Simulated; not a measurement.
Computed with an electronic-structure code on PBE0-D4/def2-TZVP structures; ΔE is electronic, products minus reactants. CCSD(T)/CBS adds triple-zeta CCSD(T) − MP2 to the extrapolated MP2 energy (def2 sets, frozen cores). Functionals use def2-TZVPP. B3LYP here is the variant with VWN-RPA as its local correlation; programs differ in this. Elements past krypton have def2 core potentials. For Sn outer-core shells are correlated without core-valence functions, which leaves a few kJ/mol of doubt a bond. Each species was taken in one conformer, which may not be the lowest.

`C[B](C)[AlH2]` + `[OH][SnH2][F]` → `CB(C)F` + `[OH][SnH2][AlH2]`  (redistribution)

```csv
level,ΔE (kJ/mol)
PBE,-165.9
revPBE,-162.0
B3LYP,-170.9
r2SCANh,-172.0
CAM-B3LYP,-171.0
HF/def2-SVP,-191.0
MP2/def2-TZVPP,-174.3
CCSD/CBS(def2),-167.8
```

What does CCSD(T)/CBS give? (Estimate.)

The calculation gave: -166.0 kJ/mol. The listed levels differ from it by 0.1, 4.0, -4.9, -6.0, -5.0, -25.0, -8.3, -1.8 kJ/mol.

What do rigid-rotor, harmonic-oscillator terms from PBE0-D4/def2-TZVP frequencies (298.15 K, 1 bar) make of the CCSD(T)/CBS value? (Best estimate.)

The calculation gave: ΔZPE = +3.7 kJ/mol, ΔH = -161.7 kJ/mol, ΔS = 16 J/(mol·K), ΔG = -166.5 kJ/mol. Modes under 50 cm⁻¹ make the entropy rough.

Largest T1 diagnostic among the species: 0.014.

At CCSD(T), def2-SVP lies −15.5 kJ/mol from the extrapolated value and def2-TZVPP −5.9 kJ/mol. From PBE to PBE0 (25 % exact exchange), in def2-TZVPP and without D4, ΔE moves by −6.4 kJ/mol. Leaving LDA and LC-ωPBE aside and taking each functional with its dispersion term where it has one, the values, not all of them listed here, spread over 17.9 kJ/mol, from r2SCAN0-D4 to revPBE-D4. LDA lies −14.5 kJ/mol from PBE without D4.

CCSD(T)/CBS has its own doubt, a few kJ/mol and more with outer-core shells, so smaller differences from it don't rank the levels.

Wall times of runs on species here (6 to 12 atoms): revPBE-D4/def2-TZVPP single point (4 runs), 1.1 to 3.2 s each; PBE0-D4/def2-TZVPP single point (4 runs), 1.4 to 4.4 s each; CCSD(T)/def2-SVP single point (4 runs), 1.8 to 4.9 s each; r2SCAN0-D4/def2-TZVPP single point (4 runs), 2.4 to 8 s each; PBE0-D4/def2-TZVP relaxation (4 runs), 12 to 59 s each; PBE0-D4/def2-TZVP vibrational analysis (4 runs), 45 s to 3.7 min each. They ran on 2 to 4 threads of various AMD EPYC and Arm Neoverse processors. The hosts were shared, and the program was a development build.
